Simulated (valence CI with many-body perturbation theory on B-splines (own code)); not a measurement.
Energy levels of Pa XIX

Method: valence CI with perturbative core correlation (CI+MBPT): five valence electrons over a frozen Dirac-Fock core [Xe] 4f14, radial functions for each j: 7 s, 7 p, 8 d, 6 f, 4 g, 1 h, with the one-electron correlation potential Σ1 (screened to all orders), the two-electron term Σ2, the three-electron term Σ3, Breit, model QED; selected single and double excitations, second order for the rest, scaled by the run's own slope (own B-spline code, finite nucleus).

No measured levels were compared; by estimate terms of the open shell hold to 2 to 4 % of their energy, and close levels can change places. Among the levels kept, up to 720 cm⁻¹ of a level comes from second order outside the variational space, and about a tenth of that is noise between levels of different J, which matters for small intervals. Excitations out of the core, of the other parity, are not computed and may begin above about 72.9 eV (a cautious bound); beyond it only levels of the ground parity were kept, without lifetimes.

Levels 46 to 90 of 99, with energies above the lowest level, (5d3/2^4 5d5/2) J=5/2. "Leading %" is the weight of the configuration and term that name the level; weights of strongly mixed levels are sums over their largest components and can fall short. In the jj column 3d3/2^4 stands for four electrons in 3d with j = 3/2.

```tsv
No.	Configuration	Term	J	E (eV)	Leading %	Second component	Leading jj
46	5d4 6s	2F	5/2	105.12	26	24 % 5d4 6s 4G	5d3/2^3 5d5/2 6s (92 %)
47	5d4 6s	6D	1/2	110.02	39	21 % 5d4 6s 4P	5d3/2^2 5d5/2^2 6s (93 %)
48	5d4 6s	6D	5/2	110.05	36	18 % 5d4 6s 2D	5d3/2^2 5d5/2^2 6s (81 %)
49	5d4 6s	6D	9/2	110.18	38	30 % 5d4 6s 4H	5d3/2^2 5d5/2^2 6s (92 %)
50	5d4 6s	6D	7/2	110.44	42	20 % 5d4 6s 4G	5d3/2^2 5d5/2^2 6s (82 %)
51	5d4 6s	4D	3/2	111.01	32	26 % 5d4 6s 4F	5d3/2^2 5d5/2^2 6s (91 %)
52	5d4 6s	4H	7/2	111.57	35	32 % 5d4 6s 4D	5d3/2^2 5d5/2^2 6s (97 %)
53	5d4 6s	4H	11/2	111.61	61	30 % 5d4 6s 4G	5d3/2^2 5d5/2^2 6s (99 %)
54	5d4 6s	4D	5/2	111.71	50	36 % 5d4 6s 4G	5d3/2^2 5d5/2^2 6s (95 %)
55	5d4 6s	4P	3/2	112.48	44	41 % 5d4 6s 4D	5d3/2^2 5d5/2^2 6s (94 %)
56	5d4 6s	4H	13/2	112.49	54	46 % 5d4 6s 2I	5d3/2^2 5d5/2^2 6s (97 %)
57	5d4 6s	2H	9/2	112.63	40	23 % 5d4 6s 4H	5d3/2^2 5d5/2^2 6s (97 %)
58	5d4 6s	4D	1/2	113.05	60	28 % 5d4 6s 2P	5d3/2^2 5d5/2^2 6s (96 %)
59	5d4 6s	4F	5/2	113.31	42	26 % 5d4 6s 4D	5d3/2^2 5d5/2^2 6s (94 %)
60	5d4 6s	4D	7/2	113.43	28	24 % 5d4 6s 4F	5d3/2^2 5d5/2^2 6s (94 %)
61	5d4 6s	2I	11/2	113.46	51	42 % 5d4 6s 2H	5d3/2^2 5d5/2^2 6s (99 %)
62	5d4 6s	2G	9/2	113.67	51	36 % 5d4 6s 4G	5d3/2^2 5d5/2^2 6s (96 %)
63	5d4 6s	2G	7/2	114.09	69	17 % 5d4 6s 4G	5d3/2^2 5d5/2^2 6s (96 %)
64	5d4 6s	2D	3/2	114.39	30	29 % 5d4 6s 2P	5d3/2^2 5d5/2^2 6s (91 %)
65	5d4 6s	2F	5/2	114.46	44	22 % 5d4 6s 2D	5d3/2^2 5d5/2^2 6s (94 %)
66	5d4 6s	4P	5/2	116.47	36	21 % 5d4 6s 4F	5d3/2^2 5d5/2^2 6s (92 %)
67	5d4 6s	4F	3/2	116.49	52	24 % 5d4 6s 2D	5d3/2^2 5d5/2^2 6s (94 %)
68	5d4 6s	4F	9/2	116.61	65	18 % 5d4 6s 2G	5d3/2^2 5d5/2^2 6s (85 %)
69	5d4 6s	2F	7/2	117.91	40	23 % 5d4 6s 2G	5d3/2^2 5d5/2^2 6s (86 %)
70	5d4 6s	2D	5/2	119.28	36	32 % 5d4 6s 4P	5d3/2^2 5d5/2^2 6s (85 %)
71	5d4 6s	2D	3/2	119.88	34	32 % 5d4 6s 2P	5d3/2^2 5d5/2^2 6s (88 %)
72	5d4 6s	2G	9/2	119.92	27	23 % 5d4 6s 6D	5d3/2 5d5/2^3 6s (81 %)
73	5d4 6s	4F	7/2	120.02	32	20 % 5d4 6s 6D	5d3/2 5d5/2^3 6s (86 %)
74	5d4 6s	4D	5/2	121.01	26	25 % 5d4 6s 2F	5d3/2 5d5/2^3 6s (95 %)
75	5d4 6s	4D	7/2	121.02	35	26 % 5d4 6s 2G	5d3/2 5d5/2^3 6s (93 %)
76	5d4 6s	4G	11/2	121.05	61	31 % 5d4 6s 4H	5d3/2 5d5/2^3 6s (99 %)
77	5d4 6s	4D	1/2	121.38	58	17 % 5d4 6s 4P	5d3/2 5d5/2^3 6s (92 %)
78	5d4 6s	2D	3/2	121.43	32	26 % 5d4 6s 4P	5d3/2 5d5/2^3 6s (90 %)
79	5d4 6s	2I	13/2	121.60	53	46 % 5d4 6s 4H	5d3/2 5d5/2^3 6s (97 %)
80	5d4 6s	4P	1/2	121.93	41	30 % 5d4 6s 2S	5d3/2^2 5d5/2^2 6s (54 %)
81	5d4 6s	2G	9/2	122.43	55	17 % 5d4 6s 2H	5d3/2 5d5/2^3 6s (97 %)
82	5d4 6s	2H	11/2	122.57	50	41 % 5d4 6s 2I	5d3/2 5d5/2^3 6s (99 %)
83	5d4 6s	4P	5/2	123.13	37	26 % 5d4 6s 4F	5d3/2 5d5/2^3 6s (87 %)
84	5d4 6s	2F	7/2	123.51	35	30 % 5d4 6s 4D	5d3/2 5d5/2^3 6s (96 %)
85	5d4 6s	4F	3/2	123.53	44	34 % 5d4 6s 2P	5d3/2 5d5/2^3 6s (94 %)
86	5d4 6s	2F	5/2	124.06	40	34 % 5d4 6s 2D	5d3/2 5d5/2^3 6s (96 %)
87	5d4 6s	2S	1/2	125.67	72	16 % 5d4 6s 4P	5d3/2 5d5/2^3 6s (57 %)
88	5d4 6s	4P	3/2	126.08	71	14 % 5d4 6s 2P	5d3/2 5d5/2^3 6s (95 %)
89	5d4 6s	4F	7/2	126.19	49	39 % 5d4 6s 2F	5d3/2 5d5/2^3 6s (98 %)
90	5d4 6s	2G	9/2	126.71	72	19 % 5d4 6s 4F	5d3/2 5d5/2^3 6s (94 %)
```

Where two levels of one J and parity lie close, their mixing, g and order are uncertain.

Run time: the run behind this took 24 min of wall time on one thread of Intel Xeon at 2.3 GHz. The host was shared with other jobs, which can slow a run.
